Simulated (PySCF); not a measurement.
**A small calculation by hand: refractive index and permittivity of the vapour**

B(Cl)2(Me)(OH2) (CH₅BCl₂O), SMILES ClB(Cl)C.O (of its parts, which are bonded in the computed structure), neutral, multiplicity 1.

Coordinates come from a B3LYP-D3(BJ)/def2-SVP optimisation. The structure was generated by enumeration; whether it is a known compound was not checked.

r2SCAN/def2-TZVP (PySCF) gives a mean static polarisability of 58.5 bohr³ and a dipole moment of 3.76 D. Take an ideal gas at 298.15 K and 0.01 bar, whether or not the substance is that volatile.

Task: Work out n − 1 in the optical limit and the static ε − 1.

Result: 
Polarisability volume α' = 58.5 × 0.148185 = 8.67 Å³. Number density N = p/kT = 2.43e-7 Å⁻³.
Dilute limit of Lorentz–Lorenz: n − 1 = 2π N α' = 1.3e-5.
Orientation term of Debye: μ²/(3kT) = 8.098 Å³ × μ²(D²) = 114.48 Å³.
ε − 1 = 4π N (α' + μ²/3kT) = 0.00038. Orientation of the dipole supplies 93 % of the static response; it can't follow optical fields. Vibrational polarisation and dispersion are left out.
